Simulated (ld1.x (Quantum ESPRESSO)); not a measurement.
**Building the TM potential for Rh (PBE, scalar-relativistic).**

```json
{"Element": "Rh", "Generator": "ld1.x (Quantum ESPRESSO) 7.5", "Type": "norm-conserving Troullier–Martins (Kleinman–Bylander form)", "Functional": "PBE", "Relativity": "scalar-relativistic", "Frozen core": "[Kr]", "Valence charge": "9", "Reference configuration": "4d8 5s0 5p0 (charge +1)", "Partial waves": "5s (bound, empty): rc 2.25 bohr; 4d (bound): rc 2.10 bohr; 4f channel at -0.1 Ry: rc 2.95 bohr; 5p (bound, empty): rc 3.40 bohr", "Local potential": "the p channel", "Core correction": "a·sin(br)/r model core inside 1.00 bohr"}
```

All-electron outer shells of the reference configuration (PBE, scalar-relativistic, ld1.x):

| shell | level (eV) | outermost node (bohr) | outermost maximum (bohr) |
| --- | --- | --- | --- |
| 4p | -58.15 | 0.47 | 0.94 |
| 4d | -13.58 | 0.46 | 1.14 |
| 5s | -10.78 | 1.19 | 2.51 |
| 5p | -6.19 | 1.34 | 3.22 |

What the tests gave:

```json
{"Cutoffs needed": "45 Ry and 55 Ry (the cutoffs (Ry, on a coarse ladder) from which the occupation-weighted sum of valence levels, in a spherical-Bessel basis at the reference potential, stays within 10 and 1 mRy of its value at 400 Ry)", "Ghost test": "no extra level below or beside the all-electron valence levels (s, d, f, p tested) (spherical-Bessel basis up to 400 Ry, 20 bohr box)", "Largest excitation error": "-951 meV (all-electron minus pseudo) for 4d6 5s0 5p0, out of 7 test configurations"}
```

Generation and tests took about 1.6 s on one core of a shared server CPU.
